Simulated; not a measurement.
An input meant for Si43H56, a nanocrystal cut from cubic silicon (charge 0, singlet; with a point charge).

```yaml
crystal:
  periodic: [false, false, false]
  atoms:
    - {symbol: Si, position_ang: [-4.842313, -3.425523, -0.302074]}
    - {symbol: Si, position_ang: [-7.586625, -0.620610, -0.382036]}
    - {symbol: Si, position_ang: [-5.067321, -0.911717, 2.350948]}
    - {symbol: Si, position_ang: [-4.818891, 2.079510, -0.195608]}
    - {symbol: Si, position_ang: [-2.054825, -6.171269, -0.265820]}
    - {symbol: Si, position_ang: [-2.349092, -3.587116, 2.371989]}
    - {symbol: Si, position_ang: [0.590081, -3.356978, -0.279201]}
    - {symbol: Si, position_ang: [-2.255049, 2.256490, -2.951600]}
    - {symbol: Si, position_ang: [0.743293, -0.743351, -2.981829]}
    - {symbol: Si, position_ang: [-2.094566, -0.617852, -0.272056]}
    - {symbol: Si, position_ang: [-2.068240, 2.069810, 2.472990]}
    - {symbol: Si, position_ang: [0.648110, -0.649919, 2.401505]}
    - {symbol: Si, position_ang: [0.618225, 2.094904, -0.271621]}
    - {symbol: Si, position_ang: [-2.078728, 4.819636, -0.194563]}
    - {symbol: Si, position_ang: [0.913294, 5.067575, 2.352235]}
    - {symbol: Si, position_ang: [0.622259, 7.586776, -0.380280]}
    - {symbol: Si, position_ang: [3.305837, -6.082207, -0.288134]}
    - {symbol: Si, position_ang: [3.352639, -3.353469, 2.391588]}
    - {symbol: Si, position_ang: [6.082033, -3.304777, -0.288137]}
    - {symbol: Si, position_ang: [3.355583, -0.590485, -0.278828]}
    - {symbol: Si, position_ang: [3.585828, 2.346216, 2.374196]}
    - {symbol: Si, position_ang: [6.171059, 2.052204, -0.263892]}
    - {symbol: Si, position_ang: [3.427026, 4.841253, -0.299079]}
    - {symbol: Si, position_ang: [-6.446886, -2.292023, -1.603311]}
    - {symbol: Si, position_ang: [-3.688524, -5.055153, -1.555532]}
    - {symbol: Si, position_ang: [-3.475303, -2.023173, 1.017563]}
    - {symbol: Si, position_ang: [-3.460845, 0.763008, -1.595054]}
    - {symbol: Si, position_ang: [-6.229618, 0.671827, 1.054438]}
    - {symbol: Si, position_ang: [-3.443807, 3.443969, 1.151829]}
    - {symbol: Si, position_ang: [-0.740338, -1.972136, -1.634287]}
    - {symbol: Si, position_ang: [1.813812, -4.848245, -1.627896]}
    - {symbol: Si, position_ang: [-0.750563, -4.733635, 1.078615]}
    - {symbol: Si, position_ang: [1.997931, -1.999015, 1.031568]}
    - {symbol: Si, position_ang: [-0.761989, 3.461996, -1.594237]}
    - {symbol: Si, position_ang: [1.971358, 0.740364, -1.634040]}
    - {symbol: Si, position_ang: [-0.726963, 0.727319, 1.089331]}
    - {symbol: Si, position_ang: [2.023531, 3.474197, 1.019387]}
    - {symbol: Si, position_ang: [2.294366, 6.446601, -1.600170]}
    - {symbol: Si, position_ang: [-0.670347, 6.229533, 1.055722]}
    - {symbol: Si, position_ang: [4.846197, -1.814497, -1.627985]}
    - {symbol: Si, position_ang: [4.701285, -4.700830, 1.013616]}
    - {symbol: Si, position_ang: [5.055522, 3.686607, -1.553204]}
    - {symbol: Si, position_ang: [4.732667, 0.748526, 1.080139]}
    - {symbol: H, position_ang: [-5.639521, -4.204027, 0.722217]}
    - {symbol: H, position_ang: [-8.580505, -1.345303, 0.493649]}
    - {symbol: H, position_ang: [-8.364308, 0.266088, -1.323767]}
    - {symbol: H, position_ang: [-6.060632, -1.963117, 2.789403]}
    - {symbol: H, position_ang: [-4.458065, -0.314446, 3.590080]}
    - {symbol: H, position_ang: [-5.680942, 2.965910, -1.066656]}
    - {symbol: H, position_ang: [-2.811282, -7.082738, 0.670562]}
    - {symbol: H, position_ang: [-1.192159, -7.033754, -1.153018]}
    - {symbol: H, position_ang: [-3.392542, -4.590836, 2.807095]}
    - {symbol: H, position_ang: [-1.771232, -2.962539, 3.612215]}
    - {symbol: H, position_ang: [-3.237782, 3.238916, -3.544642]}
    - {symbol: H, position_ang: [-1.553088, 1.555698, -4.084193]}
    - {symbol: H, position_ang: [1.708500, -1.708683, -3.626273]}
    - {symbol: H, position_ang: [0.015652, -0.016623, -4.081678]}
    - {symbol: H, position_ang: [-2.905069, 1.189224, 3.362876]}
    - {symbol: H, position_ang: [-1.185287, 2.907243, 3.360005]}
    - {symbol: H, position_ang: [-0.202062, -1.518495, 3.290694]}
    - {symbol: H, position_ang: [1.515410, 0.198235, 3.293839]}
    - {symbol: H, position_ang: [-2.964939, 5.682309, -1.065213]}
    - {symbol: H, position_ang: [0.317169, 4.459970, 3.592704]}
    - {symbol: H, position_ang: [1.965538, 6.061043, 2.788318]}
    - {symbol: H, position_ang: [-0.264011, 8.363593, -1.323133]}
    - {symbol: H, position_ang: [1.345063, 8.581343, 0.496207]}
    - {symbol: H, position_ang: [2.487389, -6.937548, 0.647808]}
    - {symbol: H, position_ang: [4.144817, -6.999713, -1.143677]}
    - {symbol: H, position_ang: [2.476175, -4.207928, 3.273908]}
    - {symbol: H, position_ang: [4.206077, -2.477067, 3.274926]}
    - {symbol: H, position_ang: [6.999844, -4.143440, -1.143620]}
    - {symbol: H, position_ang: [6.937058, -2.486060, 0.647888]}
    - {symbol: H, position_ang: [2.959956, 1.767190, 3.613230]}
    - {symbol: H, position_ang: [4.589738, 3.388572, 2.811405]}
    - {symbol: H, position_ang: [7.033049, 1.189023, -1.151103]}
    - {symbol: H, position_ang: [7.083087, 2.807811, 0.672584]}
    - {symbol: H, position_ang: [4.205073, 5.637908, 0.725996]}
    - {symbol: H, position_ang: [-7.467055, -3.307168, -2.062528]}
    - {symbol: H, position_ang: [-5.804653, -1.713138, -2.834070]}
    - {symbol: H, position_ang: [-4.700375, -6.077093, -2.017936]}
    - {symbol: H, position_ang: [-3.073470, -4.443814, -2.784505]}
    - {symbol: H, position_ang: [-4.335510, -0.102580, -2.468499]}
    - {symbol: H, position_ang: [-7.133284, 1.507559, 1.932758]}
    - {symbol: H, position_ang: [-4.311865, 4.311842, 2.033975]}
    - {symbol: H, position_ang: [-1.622770, -2.819543, -2.517530]}
    - {symbol: H, position_ang: [0.838406, -5.788495, -2.293037]}
    - {symbol: H, position_ang: [2.564119, -4.121804, -2.711089]}
    - {symbol: H, position_ang: [0.142911, -5.584509, 1.952856]}
    - {symbol: H, position_ang: [0.103814, 4.336851, -2.467308]}
    - {symbol: H, position_ang: [2.819731, 1.621697, -2.517342]}
    - {symbol: H, position_ang: [1.717249, 5.803467, -2.831303]}
    - {symbol: H, position_ang: [3.309828, 7.466583, -2.058976]}
    - {symbol: H, position_ang: [-1.506352, 7.132941, 1.933994]}
    - {symbol: H, position_ang: [4.118090, -2.564737, -2.710134]}
    - {symbol: H, position_ang: [5.784904, -0.838513, -2.294404]}
    - {symbol: H, position_ang: [5.585889, -5.585124, 1.863598]}
    - {symbol: H, position_ang: [4.445069, 3.071600, -2.782700]}
    - {symbol: H, position_ang: [6.077882, 4.698210, -2.015151]}
    - {symbol: H, position_ang: [5.582575, -0.146029, 1.954208]}
basis:
  gaussian: {orbitals: cc-pVDZ, fitting: {mean_field: def2-universal-jkfit}, point_charges: [{charge: 2.00, position_ang: [10.493, 0.781, -0.545]}]}
hamiltonian: {xc: {name: HF}}
correlation: {active_space: {window: {electrons: 3, orbitals: 2}}}
scf: {lower_state_search: off}
```

```sh
$ dft run in.yaml --threads 11 --pin off --events-out ev --progress --plain --max-ram 174080MiB --backend cuda --devices 0, --max-vram 75GiB
```

Shortened log:

```
Functional definition: HF
6512 factors; integrals over basis functions are off by at most 3.1e-1 eV
mean field evaluation 1: about -338952.5840 eV, gradient 5.4e1 eV
mean field evaluation 2: about -338970.5757 eV, gradient 2.3e1 eV
mean field evaluation 4: about -338973.7035 eV, gradient 2.6e0 eV
mean field evaluation 8: about -338973.7462 eV, gradient 1.7e-6 eV
mean field -338973.74619136 eV, -12457.0554078751 hartree, gradient 1.7e-6 eV, S^2 0.000000; 0 other end points of the search recorded, 0 dependent functions left out
reference -338973.74619136 eV, -12457.0554078751 hartree; 329, 329 occupied and 725, 725 virtual orbitals, 6512 factors
Error: 3 electrons in 2 orbitals form no window around the highest filled level of the reference
```

What is wrong with this run?

The active space doesn't fit the electrons. The run stopped with an error.

Time and hardware: the calculation behind this (99 atoms in its input) lasted 14 s of wall time on one NVIDIA H100 GPU, with 11 threads of AMD EPYC 7R13. The host was shared, so the time is rough. The program was a development build.
